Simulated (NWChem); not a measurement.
|  | SMILES | formula | geometry optimised at |
|---|---|---|---|
| A | C=C[SiH](F)Cl | C2H4ClFSi | PBE0/def2-SVP |
| B | OB[SiH3] | BSiH5O | PBE0/def2-SVP |
| C | O=[C]([GeH3])C | C2H6GeO | PBE0/def2-SVP |
| D | [S]=[Ti]([Cl])[Cl] | TiSCl2 | B3LYP/6-31G* (spherical d) |

Question: Rank by dipole moment, lowest first, as NWChem gives it at B3LYP/6-31G*. Flexible species stand in one conformer each, which need not be the lowest.

Answer: B (1.36 D), D (1.66 D), C (2.34 D), A (2.72 D)
